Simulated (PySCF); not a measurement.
Al2Br4F2, singlet, at a GFN2-xTB geometry (such geometries of metal compounds can be far from the true shape); DF-CAMB3LYP/STO-3G run with PySCF.

Input for PySCF:
```python
from pyscf import gto, scf, dft

mol = gto.M(
    atom='''
Al    1.44833137   -0.00456803    0.00615015
Al   -1.44833137    0.00456803   -0.00615015
F     0.00360269    1.15540306    0.00976137
Br    2.33693806   -0.02457620    2.04644962
Br    2.35434180    0.00977992   -2.02652870
F    -0.00360269   -1.15540306   -0.00976137
Br   -2.35434180   -0.00977992    2.02652870
Br   -2.33693806    0.02457620   -2.04644962
''',
    basis='sto-3g',
    verbose=4,
)

mf = dft.RKS(mol)
mf.xc = 'camb3lyp'
mf = mf.density_fit(auxbasis='def2-universal-jkfit')
mf.kernel()
```

What the program printed (banner, timings and long lists left out):

```
PySCF version 2.14.0

[INPUT] verbose = 4
[INPUT] num. atoms = 8
[INPUT] num. electrons = 184
[INPUT] charge = 0
[INPUT] spin (= nelec alpha-beta = 2S) = 0
[INPUT] symmetry False subgroup None
[INPUT] Mole.unit = angstrom
[INPUT] Symbol           X                Y                Z      unit          X                Y                Z       unit  Magmom
[INPUT]  1 Al     1.448331370000  -0.004568030000   0.006150150000 AA    2.736949626916  -0.008632325629   0.011622099125 Bohr   0.0
[INPUT]  2 Al    -1.448331370000   0.004568030000  -0.006150150000 AA   -2.736949626916   0.008632325629  -0.011622099125 Bohr   0.0
[INPUT]  3 F      0.003602690000   1.155403060000   0.009761370000 AA    0.006808097412   2.183395346884   0.018446315901 Bohr   0.0
[INPUT]  4 Br     2.336938060000  -0.024576200000   2.046449620000 AA    4.416172903472  -0.046442287183   3.867229309520 Bohr   0.0
[INPUT]  5 Br     2.354341800000   0.009779920000  -2.026528700000 AA    4.449061205616   0.018481370320  -3.829584226571 Bohr   0.0
[INPUT]  6 F     -0.003602690000  -1.155403060000  -0.009761370000 AA   -0.006808097412  -2.183395346884  -0.018446315901 Bohr   0.0
[INPUT]  7 Br    -2.354341800000  -0.009779920000   2.026528700000 AA   -4.449061205616  -0.018481370320   3.829584226571 Bohr   0.0
[INPUT]  8 Br    -2.336938060000   0.024576200000  -2.046449620000 AA   -4.416172903472   0.046442287183  -3.867229309520 Bohr   0.0

nuclear repulsion = 2045.19164511559
number of shells = 48
number of NR pGTOs = 300
number of NR cGTOs = 100
basis = sto-3g
ecp = {}

******** <class 'pyscf.df.df_jk.DFRKS'> ********
method = DFRKS
initial guess = minao
damping factor = 0
level_shift factor = 0
DIIS = <class 'pyscf.scf.diis.CDIIS'>
diis_start_cycle = 1
diis_space = 8
diis_damp = 0
SCF conv_tol = 1e-09
SCF conv_tol_grad = None
SCF max_cycles = 50
direct_scf = False
XC library pyscf.dft.libxc version 7.1.2
    S. Lehtola, C. Steigemann, M. J. T. Oliveira, and M. A. L. Marques,  SoftwareX 7, 1–5 (2018)
XC functionals = camb3lyp
    T. Yanai, D. P. Tew, and N. C. Handy,  Chem. Phys. Lett. 393, 51 (2004)
radial grids:
    Treutler-Ahlrichs [JCP 102, 346 (1995); DOI:10.1063/1.469408] (M4) radial grids

becke partition: Becke, JCP 88, 2547 (1988); DOI:10.1063/1.454033
pruning grids: <function nwchem_prune>
grids dens level: 3
symmetrized grids: False
atomic radii adjust function: <function treutler_atomic_radii_adjust>
small_rho_cutoff = 0
Set gradient conv threshold to 3.16228e-05
Initial guess from minao.
tot grids = 148584
******** <class 'pyscf.df.df.DF'> ********
auxbasis = def2-universal-jkfit
Create RSH-DF object <pyscf.df.df.DF object> for omega=0.33
******** <class 'pyscf.df.df.DF'> ********
auxbasis = auxmol.basis = def2-universal-jkfit
init E= -10846.4052142649
  HOMO = -0.852093321690013  LUMO = -0.441664486223293  gap/eV = 11.16834
cycle= 1 E= -10860.2508038289  delta_E= -13.8  |g|= 0.767  |ddm|= 3.43
  HOMO = -0.238881888328595  LUMO = 0.0733184069313575  gap/eV = 8.49540
cycle= 2 E= -10860.4285308822  delta_E= -0.178  |g|= 0.495  |ddm|= 2.31
  HOMO = -0.250674279847622  LUMO = 0.135234567742687  gap/eV = 10.50111
cycle= 3 E= -10860.5156351316  delta_E= -0.0871  |g|= 0.0147  |ddm|= 0.827
  HOMO = -0.253434869508562  LUMO = 0.140044393059887  gap/eV = 10.70712
cycle= 4 E= -10860.5157384741  delta_E= -0.000103  |g|= 0.0066  |ddm|= 0.042
  HOMO = -0.253106657027583  LUMO = 0.139048480761219  gap/eV = 10.67108
cycle= 5 E= -10860.5157582566  delta_E= -1.98e-05  |g|= 0.000709  |ddm|= 0.0141
  HOMO = -0.253137946038582  LUMO = 0.139046577134113  gap/eV = 10.67188
cycle= 6 E= -10860.5157586448  delta_E= -3.88e-07  |g|= 6.23e-05  |ddm|= 0.00225
  HOMO = -0.253136005442805  LUMO = 0.139059833409911  gap/eV = 10.67219
cycle= 7 E= -10860.5157586494  delta_E= -4.51e-09  |g|= 8.04e-06  |ddm|= 0.000281
  HOMO = -0.253135736630667  LUMO = 0.139058950180938  gap/eV = 10.67216
cycle= 8 E= -10860.5157586494  delta_E= -7.09e-11  |g|= 1.09e-06  |ddm|= 3.59e-05
  HOMO = -0.25313580920688  LUMO = 0.139058916736669  gap/eV = 10.67216
Extra cycle  E= -10860.5157586494  delta_E= -2.73e-11  |g|= 3.58e-07  |ddm|= 4.44e-06
converged SCF energy = -10860.5157586494
```
